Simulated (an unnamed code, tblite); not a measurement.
Cost and result up the ladder for CdMe(SeMe) (C₂H₆CdSe) (10 atoms). Total charge 0; singlet. Geometry: PBE-D4/def2-SVP.

```csv
atom,x (Å),y (Å),z (Å)
Cd1,-0.580,-0.176,-0.770
C2,-1.580,-2.052,-0.816
H3,-2.274,-2.134,0.043
H4,-0.842,-2.876,-0.766
H5,-2.159,-2.144,-1.756
Se6,0.576,2.028,-0.745
C7,1.567,1.843,0.966
H8,0.878,1.722,1.822
H9,2.130,2.787,1.092
H10,2.284,1.003,0.930
```

The unnamed code on 4 threads of Intel Xeon on a shared host; xTB runs through tblite. Times are rough, summed over both states, and most runs start from the orbitals of an earlier one. PBE0-D4/def2-TZVP serves as the yardstick here, not as an exact answer. The other state is a triplet.

In the def2 sets Cd takes a core potential; there is no spin–orbit coupling. The xTB rows come from tblite.

xTB has no spin-polarisation term.

| level | functions | vertical triplet (eV) | difference from PBE0-D4/def2-TZVP (eV) |
| --- | --- | --- | --- |
| r2SCAN-D4/def2-TZVP (with forces) | 186 | 3.85 | -0.07 |
| GFN1-xTB | 33 | 4.26 | 0.35 |
| PBE0-D4/def2-TZVP | 186 | 3.92 | 0.00 |
| PBE-D4/def2-TZVP | 186 | 3.80 | -0.12 |
| GFN2-xTB | 27 | 3.92 | 0.01 |

Question: Estimate how long each takes.

Answer: PBE-D4/def2-TZVP 12 s; PBE0-D4/def2-TZVP 23 s; r2SCAN-D4/def2-TZVP (with forces) 24 s. On shared hardware such times vary by a factor of up to 3.
